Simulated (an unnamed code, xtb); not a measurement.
## C5H7BS: which of two structures lies lower

Structure a: `BC1=CC=C(S)C1`, a singlet. Structure b: a singlet given by its coordinates. Both are isolated molecules in the gas phase, relaxed with PBE-D3(BJ)/def2-SVP; the shapes shown needn't be the lowest conformers.

a (Å):

```csv
atom,x (Å),y (Å),z (Å)
C,-0.8164,0.8206,-0.3944
C,-2.0004,0.4949,0.2592
C,-1.8159,-0.5734,1.2072
C,-0.4873,-0.9544,1.1740
C,0.2432,-0.1096,0.1667
B,-0.6441,1.8953,-1.4531
S,0.2186,-2.2175,2.1515
H,-1.6084,2.5602,-1.7934
H,0.4405,2.1080,-1.9712
H,-2.9637,0.9940,0.0741
H,-2.5964,-1.0091,1.8456
H,1.4852,-2.0958,1.6644
H,0.7090,-0.7351,-0.6277
H,1.0809,0.4522,0.6378
```

b (Å):

```xyz
14

C    -1.3506    0.5558    0.8272
C    -1.5591   -0.8462    1.0007
C    -0.8736   -1.5583   -0.0080
C    -0.2061   -0.6292   -0.8202
C    -0.4827    0.7055   -0.3513
B     0.3355    0.8101    1.1783
S    -0.2651    2.2030   -1.3048
H     0.6327    1.9364    1.5259
H     0.9661   -0.1614    1.5252
H    -1.9407    1.3689    1.2689
H    -2.1031   -1.2955    1.8438
H    -0.7835   -2.6503   -0.0719
H     0.4768   -0.8502   -1.6518
H    -1.4305    2.0990   -2.0113
```

Close contacts (Å): C1–C2 1.43, C1–C5 1.47, C1–B6 1.74, C2–C3 1.41, C3–C4 1.40, C4–C5 1.44, C5–B6 1.74, C5–S7 1.79, C1–H10 1.10, C2–H11 1.10, C3–H12 1.10, C4–H13 1.10, B6–H8 1.22, B6–H9 1.21, S7–H14 1.37.

Problem. Estimate E(b) − E(a) at the level CCSD(T)/def2-SVP + ΔMP2/def2-TZVPP.

Solution. Calculated at CCSD(T)/def2-SVP + ΔMP2/def2-TZVPP: E(b) − E(a) = +6.0 kcal/mol, so structure a lies lower.

The same difference at several levels:

```csv
level,geometry,E(b) − E(a) (kcal/mol),departure from the last row (kcal/mol),"job, with rough time for the two"
PBE-D3(BJ)/def2-SVP,PBE-D3(BJ)/def2-SVP,+6.9,+0.9,"optimisation, 67 s"
HF/def2-SVP,PBE-D3(BJ)/def2-SVP,+16.5,+10.5,part of the CCSD(T) run
MP2/def2-SVP,PBE-D3(BJ)/def2-SVP,+2.5,−3.5,part of the CCSD(T) run
CCSD(T)/def2-SVP,PBE-D3(BJ)/def2-SVP,+6.8,+0.8,single point
CCSD(T)/def2-SVP + ΔMP2/def2-TZVPP,PBE-D3(BJ)/def2-SVP,+6.0,,"single point, 72 s"
```

The levels shown agree on the order. The largest departure from CCSD(T)/def2-SVP + ΔMP2/def2-TZVPP is that of HF/def2-SVP, 10.5 kcal/mol. Levels run at GFN2-xTB geometries aren't shown. The last row adds to CCSD(T) the change of the MP2 difference between the two basis sets, here −0.8 kcal/mol.

With thermal terms from frequencies at re-optimised GFN2-xTB minima (ideal gas, soft modes damped towards free rotors, one conformer each, 298.15 K, 1 atm): the zero-point term adds −0.1 kcal/mol; ΔH is +5.9 and ΔG +5.8 kcal/mol.

The correlated steps freeze 11 core orbitals. Run with the unnamed code, xtb 6.7.1; the last row on 2 threads of Intel(R) Xeon(R) Platinum 8375C CPU @ 2.90GHz (Ice Lake) on a shared host.

Wall-clock times with 14 atoms in the input: unnamed code (10 runs), 0.32 to 52 s each. They ran on 2 threads of Intel Xeon Platinum 8375C (Ice Lake). Each time covers all that its run computed. The machines were shared with other jobs. The unnamed code was a development build.
